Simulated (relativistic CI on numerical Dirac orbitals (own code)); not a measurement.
# Th LXXXIV: computed level list

Computed by Dirac-Coulomb-Breit CI, KLI orbitals optimised for each configuration, model QED, unscaled Slater integrals (own radial code, finite nucleus).

Configuration list (outside the closed core 1s2): 2s²2p³, 2s2p⁴, 2p⁵, 2s²2p²3s, 2p⁴3s, 2s²2p²3p, 2p⁴3p, 2s²2p²3d, 2p⁴3d, 2s2p³3s, 2s2p³3p, 2s2p³3d, 2s²2p²4s, 2s²2p²4p, 2s²2p²4d, 2s²2p²4f. Levels of other configurations are missing.

The lowest level is 2s²2p³ ²P°3/2, with 49 % of that term; Hund's rules for 2s²2p³ give ⁴S° with J = 3/2, of which the calculation keeps J, while another term leads.

```
No.      Configuration  Term    J  E (10³ cm⁻¹)    %  Next component (%)  Landé g
  1             2s²2p³   ²P°  3/2             0   49              28 ²D°    1.286
  2             2s²2p³   ⁴S°  3/2         28548   56              44 ²D°    1.417
  3             2s²2p³   ²D°  5/2         28723  100                        1.141
  4             2s²2p³   ²P°  1/2         29329  100                        0.587
  5          2s2p⁴(3P)    ⁴P  5/2         32442   68               32 ²D    1.414
  6          2s2p⁴(1S)    ²S  1/2         33591   66               24 ⁴P    1.943
  7          2s2p⁴(3P)    ²P  3/2         33603   54               34 ²D    1.151
  8             2s²2p³   ²P°  3/2         57984   50              28 ²D°    1.273
  9          2s2p⁴(3P)    ⁴P  3/2         61320   87                9 ²D    1.576
 10          2s2p⁴(1D)    ²D  5/2         61674   68               32 ⁴P    1.263
 11          2s2p⁴(3P)    ²P  1/2         62450   66               34 ⁴P    1.314
 12          2s2p⁴(1D)    ²D  3/2         62486   57               42 ²P    0.976
 13                2p⁵   ²P°  3/2         66787   99                        1.279
 14          2s2p⁴(3P)    ⁴P  1/2         91256   42               34 ²S    1.885
 15                2p⁵   ²P°  1/2         95683  100                        0.587
 16          2p²(3P)3s    ⁴P  1/2        104367   45               33 ²S    1.973
 17          2p²(1S)3p   ²P°  1/2        105546   47              38 ⁴D°    0.633
 18          2p²(1S)3p   ²P°  3/2        114105   36              19 ⁴D°    1.311
 19          2p²(1S)3d    ²D  3/2        115001   44               32 ⁴F    0.775
 20          2p²(1S)3d    ²D  5/2        117113   37               18 ⁴D    1.179
 21          2p²(3P)3s    ⁴P  3/2        133139   88               10 ²P    1.636
 22          2p²(3P)3s    ²P  1/2        133247   67               33 ⁴P    1.277
 23          2p²(1D)3s    ²D  5/2        133288   66               34 ⁴P    1.281
 24          2p²(1D)3s    ²D  3/2        133368   64               35 ²P    0.925
 25          2p²(3P)3p   ⁴P°  1/2        134293   49              28 ⁴D°    1.718
 26          2p²(3P)3p   ⁴D°  3/2        134339   54              23 ²D°    1.104
 27          2p²(1D)3p   ²F°  5/2        134432   51              30 ²D°    1.016
 28          2p²(1D)3p   ²P°  3/2        134962   43              25 ²D°    1.279
 29  2s2p³(2P°)<3P°>3s   ⁴P°  5/2        136613   49              24 ⁶S°    1.557
 30  2s2p³(2P°)<3P°>3s   ²P°  3/2        136938   36              24 ⁴S°    1.389
 31  2s2p³(2P°)<1P°>3s   ²P°  1/2        137653   43              29 ⁴D°    0.818
 32  2s2p³(2P°)<1P°>3s   ²P°  3/2        137768   40              22 ⁴S°    1.356
 33  2s2p³(2P°)<3P°>3p    ²D  5/2        137887   27               22 ⁴P    1.293
 34  2s2p³(2P°)<3P°>3p    ⁴P  3/2        137896   30               19 ⁶P    1.618
 35  2s2p³(2P°)<1P°>3p    ²P  1/2        138828   37               29 ⁴P    1.257
 36  2s2p³(2P°)<1P°>3p    ²D  3/2        138837   36               20 ⁴F    0.949
 37          2p²(3P)3p   ⁴D°  5/2        142762   51              35 ⁴P°    1.394
 38          2p²(3P)3p   ²P°  1/2        142801   37              30 ⁴P°    1.543
 39          2p²(3P)3p   ²D°  3/2        142843   53              27 ²P°    1.086
 40          2p²(1D)3p   ²F°  7/2        142880   66              34 ⁴D°    1.196
 41          2p²(3P)3p   ⁴S°  3/2        143127   34              28 ²D°    1.412
 42          2p²(1D)3p   ²D°  5/2        143197   67              15 ²F°    1.155
 43          2p²(1D)3p   ²P°  1/2        143459   88               8 ⁴D°    0.589
 44          2p²(3P)3d    ⁴F  5/2        143813   51               39 ²F    0.938
 45          2p²(3P)3d    ⁴F  3/2        143815   43               26 ²P    0.913
```

Energies count from the lowest computed level; ° marks odd parity. Percentages are summed over parent terms; the parents shown are those of the largest component, closed shells are left out there, and <> holds an intermediate term.

The mean weight of the leading LS term, summed over parents, in these 45 levels is 56 %, and that of the leading jj configuration (from the same eigenvectors) 100 %, so jj coupling describes them better and the LS labels are nominal.

At this charge energies of transitions that change n are usually good to better than 1 %, and those within a shell (Δn = 0) to a few per cent.

LS names give the leading component of a level, which can be under half, so a name can repeat, a term be missing and a line seem to break the LS rules.

The run behind this took 1.4 s (wall time) on one thread (processor not recorded).
